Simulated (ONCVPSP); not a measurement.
Cm (Z = 96) ONCV: all-electron and pseudo phase curves

curium (Cm), optimised norm-conserving Vanderbilt (ONCV), made with ONCVPSP 4.0.1 (PBE, fully relativistic). Core [Xe] 4f14 5d10, reference 5f7 6s2 6p6 6d1 7s2. Waves: 6s+7s: rc 2.10 bohr, ncon 3, nbas 8, qcut 4.8 1/bohr, 2 projectors; 6p: rc 2.25 bohr, ncon 5, nbas 9, qcut 5.6 1/bohr, 2 projectors, debl 1.1 Ha; 6d: rc 3.75 bohr, ncon 4, nbas 8, qcut 3.8 1/bohr, 2 projectors, debl 1.7 Ha; 5f: rc 1.30 bohr, ncon 4, nbas 9, qcut 11.2 1/bohr, 2 projectors, debl 1 Ha. Local part: polynomial inside 1.20 bohr (lpopt 5, dvloc0 1 Ha). Core correction: Teter function, fcfact 6, rcfact 1.5.

Open shells are filled in proportion to 2j + 1.

The phase is arctan(r·R′/R) of the radial function R(r), unwrapped; energies in Ha, scanned from -4 to 5 Ha. A pole is an energy at which the radial function vanishes at the test radius. The pseudo phase is shifted by a multiple of π to meet the all-electron one at the reference energy, and phase errors are pseudo minus all-electron; the curves can meet again beyond the range given. Levels narrower than the energy grid can be missing from the lists of poles.

| channel | radius (bohr) | reference energy (Ha) | poles, all-electron | poles, pseudo | unbroken range about the reference energy with phases within 0.05 rad | phase error 1 Ha above the reference energy (rad) |
| --- | --- | --- | --- | --- | --- | --- |
| s | 2.13 | -0.17 | -1.74, 4.51 | -1.74, 4.19 | the whole range | -0.004 |
| p3/2 | 2.29 | -0.85 | -0.27 | -0.27 | the whole range | +0.000 |
| p1/2 | 2.29 | -1.29 | -0.97, 4.26 | -0.97, 2.46, 4.44 | below 2.3 | -0.000 |
| d5/2 | 3.80 | -0.07 | 0.11, 1.71, 4.31 | 0.11, 1.71, 4.56 | below 2.6 | +0.003 |
| d3/2 | 3.80 | -0.09 | 0.07, 1.64, 4.20 | 0.07, 1.64, 4.51 | below 2.5 | +0.005 |
| f7/2 | 1.32 | -0.22 | 1.73 | 1.73 | the whole range | -0.000 |
| f5/2 | 1.32 | -0.27 | 1.59 | 1.59 | the whole range | -0.000 |

Note: ghosts flagged at negative energy: s at -109.6 eV, d5/2 at -288.6 eV; GHOST(+) flagged for d3/2 at 7.9 eV, p3/2 at 18.1 eV, p1/2 at 64.8 eV. A true bound ghost makes a file unfit for plane-wave use.

Phases in the s channel:

```tsv
E (Ha)	all-electron	pseudo
-3.98	1.298	1.310
-3.50	1.242	1.243
-3.02	1.119	1.120
-2.54	0.532	0.533
-2.06	-1.329	-1.329
-1.58	-1.630	-1.630
-1.10	-1.751	-1.751
-0.62	-1.859	-1.859
-0.14	-2.011	-2.011
0.34	-2.330	-2.330
0.82	-3.156	-3.159
1.30	-4.014	-4.020
1.78	-4.344	-4.350
2.26	-4.488	-4.494
2.74	-4.569	-4.576
3.22	-4.622	-4.631
3.70	-4.661	-4.674
4.18	-4.693	-4.712
4.66	-4.721	-4.750
```

Cost: the ONCVPSP run behind this took 8.7 s of wall time on one thread (processor not recorded).
